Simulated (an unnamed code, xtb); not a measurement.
One start relaxed at several levels (xtb for GFN2-xTB, else the unnamed code in def2-TZVP; the unnamed code runs restricted): C2H8F2Si2 (intended: SMILES FC[SiH]([SiH3])CF), flat 2D drawing with 0.05 A of noise.

```xyz
14

F     -2.7902     0.8197     0.4959
C     -1.1276     0.3172     0.0699
Si     0.4965    -0.2238    -0.1052
Si     0.3023    -1.2977     1.2688
C      0.6609     1.0154    -1.3090
F      0.8499     2.3042    -2.6166
H     -1.1760     1.1166    -0.6270
H     -1.3770    -0.3572     0.9326
H      1.9543    -0.6008    -0.2090
H     -1.0871    -1.0523     1.5647
H      1.6225    -1.7890     0.9909
H      0.1410    -2.4478     2.2715
H      1.7661     0.7143    -1.4609
H     -0.2356     1.4813    -1.2665
```
Charge 0, spin multiplicity 1.

Bonds are judged by distance (1.2 times the sum of covalent radii, 1.32 for bridging hydrogen, 1.5 where pieces are held stiffly; atoms across a flat four-ring of two O, N, S or halogen bridges, and doubly bridged s-block atoms, are not joined).

```
level                                                    first stationary point  lowering from it (kcal/mol)  final structure  point group   C–F bonds (Å)  C–Si bonds (Å)  Si–Si bonds (Å)  lowest mode (cm⁻¹)  rough cost (core-s, shared machine)
--------  ---------------------------------------------------------------------  ---------------------------  ---------------  -----------  --------------  --------------  ---------------  ------------------  -----------------------------------
GFN2-xTB  very flat minimum (lowest mode 16 cm⁻¹; its symmetry is not resolved)                          0.0       same bonds           C1  1.382 to 1.385           1.928            2.321                  16                                    -
PBE                                                                     minimum                          0.0       same bonds           C1           1.414  1.910 to 1.911            2.355                  50                                  700
PBE0                                                                    minimum                          0.0       same bonds           C1  1.393 to 1.394           1.899            2.347                  52                                 1000
```

GFN2-xTB: Another start of this set ends 1.20 kcal/mol lower at this level (same bonds; that end against this one: another conformation, F–C–Si–Si torsions 53/56° against 39/177°; C1).
